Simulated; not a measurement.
## Nudged elastic band run: Si20H8WF6

input.yaml

```yaml
crystal:
  lattice:
    - [7.67918, 0.0, 0.0]
    - [0.0, 7.67918, 0.0]
    - [0.0, 0.0, 20.2555]
  atoms:
    - { symbol: H, position: [0.409392, 0.0, 0.0493693] }
    - { symbol: H, position: [0.090608, 0.0, 0.0493693] }
    - { symbol: H, position: [0.909392, 0.0, 0.0493693] }
    - { symbol: H, position: [0.590608, 0.0, 0.0493693] }
    - { symbol: H, position: [0.409392, 0.5, 0.0493693] }
    - { symbol: H, position: [0.090608, 0.5, 0.0493693] }
    - { symbol: H, position: [0.909392, 0.5, 0.0493693] }
    - { symbol: H, position: [0.590608, 0.5, 0.0493693] }
    - { symbol: Si, position: [0.25, 0.0, 0.0920984] }
    - { symbol: Si, position: [0.75, 0.0, 0.0920984] }
    - { symbol: Si, position: [0.25, 0.5, 0.0920984] }
    - { symbol: Si, position: [0.75, 0.5, 0.0920984] }
    - { symbol: Si, position: [0.25035201, 0.25037417, 0.15574506] }
    - { symbol: Si, position: [0.74967376, 0.25037045, 0.1557484] }
    - { symbol: Si, position: [0.25004251, 0.74937545, 0.16073089] }
    - { symbol: Si, position: [0.7499453, 0.74937932, 0.16071651] }
    - { symbol: Si, position: [2.77e-05, 0.24306131, 0.21971633] }
    - { symbol: Si, position: [0.50000679, 0.24342123, 0.22051644] }
    - { symbol: Si, position: [-2.32e-05, 0.75314561, 0.22909944] }
    - { symbol: Si, position: [0.50002234, 0.75308882, 0.22927643] }
    - { symbol: Si, position: [-5.619e-05, 0.00969692, 0.29374142] }
    - { symbol: Si, position: [0.50003564, 0.00911927, 0.29434612] }
    - { symbol: Si, position: [1.02e-06, 0.49203179, 0.291386] }
    - { symbol: Si, position: [0.49999041, 0.49303328, 0.29239083] }
    - { symbol: Si, position: [0.24942534, 0.06476557, 0.35841678] }
    - { symbol: Si, position: [0.75056321, 0.06481759, 0.35847367] }
    - { symbol: Si, position: [0.24984667, 0.34784097, 0.32276342] }
    - { symbol: Si, position: [0.75015024, 0.34782649, 0.32275871] }
    - { symbol: W, position: [0.00163904, 0.71262363, 0.49645328] }
    - { symbol: F, position: [0.1711148, 0.70229587, 0.43087119] }
    - { symbol: F, position: [0.00161363, 0.47147055, 0.50117466] }
    - { symbol: F, position: [0.17271155, 0.72244522, 0.56025643] }
    - { symbol: F, position: [0.00190637, 0.95253023, 0.4884641] }
    - { symbol: F, position: [-0.16799568, 0.70252063, 0.4309306] }
    - { symbol: F, position: [-0.16962898, 0.72263208, 0.56017999] }
basis:
  ecutwfc: 420.0
kpoints:
  mp_grid: { grid: [2, 2, 1] }
hamiltonian:
  xc: pbesol
  pseudopotentials: { kind: paw, paw: { folder: soft_1 } }
scf:
  occupations: { method: fermi_dirac, width: 0.02 }
  lower_state_search: "off"
neb:
  images: 7
  f_tol: 0.05
  initial_path: linear
  max_iterations: 16
  constraints: [{ sites: [0, 1, 2, 3, 4, 5, 6, 7, 8, 9, 10, 11] }]
  final_atoms:
    - { symbol: H, position: [0.409392, 0.0, 0.0493693] }
    - { symbol: H, position: [0.090608, 0.0, 0.0493693] }
    - { symbol: H, position: [0.909392, 0.0, 0.0493693] }
    - { symbol: H, position: [0.590608, 0.0, 0.0493693] }
    - { symbol: H, position: [0.409392, 0.5, 0.0493693] }
    - { symbol: H, position: [0.090608, 0.5, 0.0493693] }
    - { symbol: H, position: [0.909392, 0.5, 0.0493693] }
    - { symbol: H, position: [0.590608, 0.5, 0.0493693] }
    - { symbol: Si, position: [0.25, 0.0, 0.0920984] }
    - { symbol: Si, position: [0.75, 0.0, 0.0920984] }
    - { symbol: Si, position: [0.25, 0.5, 0.0920984] }
    - { symbol: Si, position: [0.75, 0.5, 0.0920984] }
    - { symbol: Si, position: [0.24967374, 0.25037045, 0.1557484] }
    - { symbol: Si, position: [0.75035199, 0.25037417, 0.15574506] }
    - { symbol: Si, position: [0.24994528, 0.74937932, 0.16071651] }
    - { symbol: Si, position: [0.75004249, 0.74937545, 0.16073089] }
    - { symbol: Si, position: [6.77e-06, 0.24342123, 0.22051644] }
    - { symbol: Si, position: [0.50002768, 0.24306131, 0.21971633] }
    - { symbol: Si, position: [2.232e-05, 0.75308882, 0.22927643] }
    - { symbol: Si, position: [0.49997678, 0.75314561, 0.22909944] }
    - { symbol: Si, position: [3.562e-05, 0.00911927, 0.29434612] }
    - { symbol: Si, position: [0.49994379, 0.00969692, 0.29374142] }
    - { symbol: Si, position: [-9.61e-06, 0.49303328, 0.29239083] }
    - { symbol: Si, position: [0.500001, 0.49203179, 0.291386] }
    - { symbol: Si, position: [0.25056319, 0.06481759, 0.35847367] }
    - { symbol: Si, position: [0.74942532, 0.06476557, 0.35841678] }
    - { symbol: Si, position: [0.25015022, 0.34782649, 0.32275871] }
    - { symbol: Si, position: [0.74984665, 0.34784097, 0.32276342] }
    - { symbol: W, position: [0.50163902, 0.71262363, 0.49645328] }
    - { symbol: F, position: [0.67111478, 0.70229587, 0.43087119] }
    - { symbol: F, position: [0.50161361, 0.47147055, 0.50117466] }
    - { symbol: F, position: [0.67271153, 0.72244522, 0.56025643] }
    - { symbol: F, position: [0.50190635, 0.95253023, 0.4884641] }
    - { symbol: F, position: [0.3320043, 0.70252063, 0.4309306] }
    - { symbol: F, position: [0.330371, 0.72263208, 0.56017999] }
  order_check: false
```

Launched with:

```bash
$ dft run input.yaml --threads 2 --pin off --max-ram 5120MiB --backend cpu --events-out ev --progress --plain --runs-dir out
```

Output, in part (warnings, iteration lines):

```
NEB end point (image 0): max|allowed force component| = 1.359e-2 eV/Å (the criterion of neb.relax_end_points is 1.000e-2)
NEB end point (image 8): max|allowed force component| = 1.359e-2 eV/Å (the criterion of neb.relax_end_points is 1.000e-2)
NEB iter   1: max|band force component| = 3.380e-1 eV/Å  barrier→ = 0.1223 eV  barrier← = 0.1223 eV  CI = image 4  Δτ_max = 0.1992 Å  (116 SCF iters)
NEB iter   2: max|band force component| = 1.335e-1 eV/Å  barrier→ = 0.0772 eV  barrier← = 0.0772 eV  CI = image 4  Δτ_max = 0.0879 Å  (73 SCF iters)
NEB iter   3: max|band force component| = 8.218e-2 eV/Å  barrier→ = 0.0699 eV  barrier← = 0.0699 eV  CI = image 4  Δτ_max = 0.1158 Å  (61 SCF iters)
NEB iter   4: max|band force component| = 5.207e-2 eV/Å  barrier→ = 0.0674 eV  barrier← = 0.0674 eV  CI = image 4  Δτ_max = 0.2000 Å  (70 SCF iters)
NEB iter   5: max|band force component| = 4.278e-2 eV/Å  barrier→ = 0.0670 eV  barrier← = 0.0670 eV  CI = image 4  Δτ_max = 0.0000 Å  (71 SCF iters)
```

It converged. The order of the stationary point at the top wasn't checked. Limits of this set-up: coarse k mesh, slab without dipole correction, no dispersion correction for a molecule that may bind weakly, PAW files made for another functional.

Final band:

```
image  path coordinate (Å)  energy (eV)
    0                 0.00        0.000
    1                 1.35        0.004
    2                 2.70        0.018
    3                 4.05        0.044
    4                 5.40        0.067
    5                 6.76        0.044
    6                 8.13        0.018
    7                 9.49        0.004
    8                10.85        0.000
```

Run time: 12 min on 2 threads of Arm Neoverse V2 (shared host), peak memory 3.5 GiB.
